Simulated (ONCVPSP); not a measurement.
Which change was made? (Fm, ONCV)

- Element: Fm (Z = 100)
- Generator: ONCVPSP 4.0.1
- Type: optimised norm-conserving Vanderbilt (ONCV)
- Functional: PBE
- Relativity: scalar-relativistic
- Frozen core: [Xe] 4f14 5d10
- Valence charge: 22
- Reference configuration: 5f12 6s2 6p6 (charge +2)
- Partial waves: 6s: rc 2.15 bohr, ncon 4, nbas 7, qcut 5.6 1/bohr, 2 projectors, debl 2.3 Ha; 6p: rc 2.45 bohr, ncon 4, nbas 7, qcut 5.2 1/bohr, 2 projectors, debl 2.6 Ha; d scattering state at 0.32 Ha: rc 2.55 bohr, ncon 3, nbas 7, qcut 3.1 1/bohr, 3 projectors, debl 1.6 Ha; 5f: rc 0.95 bohr, ncon 4, nbas 7, qcut 12.2 1/bohr, local
- Local potential: the f channel
- Core correction: none

In the s channel the program set the typed energies aside and used -2.752, 0.050 Ha. In the d channel the program set the typed energies aside and used 0.050, 1.650, 3.250 Ha.

Cutoffs, loose and tight: the cutoffs (Ha) at which the residual kinetic energy of the hardest occupied pseudo-wave falls to 1 and 0.1 mHa per electron. They do not see the model core or the augmentation charge, which bear on the density cutoff. Test errors are all-electron minus pseudo excitation energies from the reference, over the configurations 5f12 6s2 6p6 7s2; 5f12 6s2 6p6 7s1; 5f11 6s2 6p6; 5f12 6s2 6p6 6d0.5 7s1.5; variants that change the core or the reference have their own tests. The largest error is taken over the tests solved by every variant that gives reliable tests at all, those not shown here included: 5f11 6s2 6p6; 5f12 6s2 6p6 7s1; 5f12 6s2 6p6 7s2.

The base gives: outcome: generated, projector energies reset by the program; cutoff, loose: 154 Ha; cutoff, tight: 220 Ha; bound ghosts: s, p; GHOST(+) flags above zero: s, d; largest test error (meV): +83.

After one change the result is: outcome: generated; cutoff, loose: 159 Ha; cutoff, tight: 220 Ha; bound ghosts: s, p; GHOST(+) flags above zero: s; largest test error (meV): -34 over the solved tests; 1 of 4 tests not solved or not reliable. Which change was it?
A. f: rc 0.9
B. all radii scaled by about 0.86 (s 1.84, p 2.10, d 2.18, f 0.82 bohr)
C. reference 5f11.5 6s2 6p6 6d0.5 7s2; waves 6s+7s: rc 2.15 bohr, ncon 4, nbas 7, qcut 5.6 1/bohr, 2 projectors; 6d: rc 2.55 bohr, ncon 3, nbas 7, qcut 3.1 1/bohr, 3 projectors, debl 1.6 Ha

C. The others give: all radii scaled by about 0.86 (s 1.84, p 2.10, d 2.18, f 0.82 bohr) → outcome: generated, projector energies reset by the program; cutoff, loose: 259 Ha; cutoff, tight: 307 Ha; bound ghosts: s, p; GHOST(+) flags above zero: s, d; largest test error (meV): +70 | f: rc 0.9 → outcome: generated, projector energies reset by the program; cutoff, loose: 200 Ha; cutoff, tight: 249 Ha; bound ghosts: s, p; GHOST(+) flags above zero: s, d; largest test error (meV): +86.

Time and hardware: 4 timed runs behind this took 6.7 to 7.5 s of wall time each, on one thread (processor not recorded).
